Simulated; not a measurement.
Kinetic energies: the exact non-interacting value of the Kohn-Sham orbitals and orbital-free approximations, as 100 (|E| - |E exact|)/|E exact|, negative where the magnitude is too small. Species: Ge4+ [Ar] 3d10; Pm31+ [Ar] 3d10 4s2; B2+ [He] 2s1; He [He]; Og [Rn] 5f14 6d10 7s2 7p6. All-electron calculation, non-relativistic Kohn-Sham, exchange-only B88, spin-polarised, spherical densities, point nucleus. Program: a radial shooting solver on a logarithmic mesh with Libxc functionals. Every spin shell is full or empty, so the densities are truly spherical. Functionals are evaluated on that one density, not self-consistently.

| functional | Ge4+ | Pm31+ | B2+ | He | Og |
|---|---|---|---|---|---|
| exact (hartree) | 2071.83 | 9146.09 | 23.3653 | 2.86338 | 46324.4 |
| Thomas-Fermi | -6.19 | -5.16 | -9.98 | -11.44 | -4.08 |
| TF + vW | +42.19 | +36.39 | +85.07 | +88.56 | +26.98 |
| TF + vW/5 | +3.49 | +3.15 | +9.03 | +8.56 | +2.13 |
| Perdew 92 | -0.80 | -0.53 | +0.60 | -0.31 | -0.62 |
| Thakkar | -0.53 | -0.46 | +0.61 | -0.31 | -0.89 |
| Pearson | -1.22 | -0.83 | -3.94 | -5.09 | -0.74 |
| LKT | +22.88 | +19.41 | +56.22 | +58.61 | +13.75 |
| DePristo-Kress | -0.15 | +0.01 | -0.11 | -0.61 | -0.22 |

Time and hardware: 5 timed runs behind this needed 0.17 to 0.73 s of wall time each (median 0.34 s), on one thread (processor not recorded).
